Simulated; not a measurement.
Results of a calculation; reference values are marked as such.
Isoelectronic series with 16 electrons, all held in the configuration [Ne] 3s2 3p4, which need not be the ground one along the series. Level of theory: scalar-relativistic Kohn-Sham, PBE, spin-polarised, spherical densities, point nucleus; open shells are filled with parallel spins first (spin-orbit coupling, left out, can overturn this in heavy ions) (a radial shooting solver on a logarithmic mesh with Libxc functionals). Total energies (hartree) and orbital eigenvalues (eV):

| ion | E (hartree) | 3p down | 3p up | 3s down |
|---|---|---|---|---|
| S | -399.07715 | -5.9771 | -7.6893 | -16.1278 |
| Cr8+ | -1028.25056 | -196.9796 | -201.5393 | -227.4307 |
| Ge16+ | -1967.14023 | -589.1447 | -596.3509 | -642.9965 |
| Zr24+ | -3224.44567 | -1180.559 | -1190.397 | -1264.129 |
| Cd32+ | -4812.76616 | -1974.262 | -1986.750 | -2098.650 |
| Ba40+ | -6748.9728 | -2974.968 | -2990.137 | -3158.115 |
| Gd48+ | -9055.2022 | -4188.771 | -4206.665 | -4458.315 |
| Hf56+ | -11760.4357 | -5623.151 | -5643.825 | -6020.510 |
| Ra72+ | -18534.7651 | -9191.054 | -9217.516 | -10057.00 |
| Cm80+ | -22728.3694 | -11347.45 | -11376.96 | -12627.78 |
| Rf88+ | -27591.3754 | -13770.47 | -13803.18 | -15671.11 |
| Cn96+ | -33296.8159 | -16476.33 | -16512.44 | -19325.69 |

Estimate the row of Hg64+.

Answer. E (hartree) -14903.0091; 3p down -7287.059; 3p up -7310.583; 3s down -7873.489.

Run times: 13 timed runs behind this took 0.2 to 0.24 s of wall time each (median 0.22 s), on one thread (processor not recorded).
